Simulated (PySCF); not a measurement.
H3O4S, SMILES O=S(O)(O)=[OH+], charge +1. Heavy atoms are numbered as in [O:1]=[S:2]([OH:3])(=[OH+:4])[OH:5]. Hydrogens are named by the atom that carries them.

Geometry: PBE0-D3(BJ)/def2-SVP. The isomer is the one that the SMILES or the coordinates give; other isomers of the formula were not compared. One conformer was computed; it need not be the lowest.

Computed with M06-2X/def2-TZVP (PySCF).

ESP charges are fitted to the potential on shells at 1.4 to 2.0 van der Waals radii. Atomic charges (e), one atom of each kind:

| atom | ESP fit | IAO | meta-Löwdin | Löwdin |
|---|---|---|---|---|
| O1 | -0.29 | ? | -0.68 | -0.16 |
| S2 | 0.79 | ? | 2.22 | 0.60 |
| O3 (OH) | -0.32 | ? | -0.61 | -0.05 |
| H on O3 | 0.49 | ? | 0.43 | 0.24 |

Problem. What belongs in the gaps? (The exact figures need the calculation; the answer reports its results.)

Solution. 
- O1, IAO: -0.76
- S2, IAO: 2.44
- O3 (OH), IAO: -0.67
- H on O3, IAO: 0.45

Problem. Give the Mayer and Wiberg (Löwdin basis) orders of the bonds. (The exact figures need the calculation; the answer reports its results.)

Solution. 
```json
[
 {"bond": "O1–S2", "Mayer": "2.06", "Wiberg": "2.53"},
 {"bond": "S2–O3", "Mayer": "1.29", "Wiberg": "1.67"},
 {"bond": "S2–O4", "Mayer": "1.29", "Wiberg": "1.67"},
 {"bond": "S2–O5", "Mayer": "1.29", "Wiberg": "1.67"}
]
```
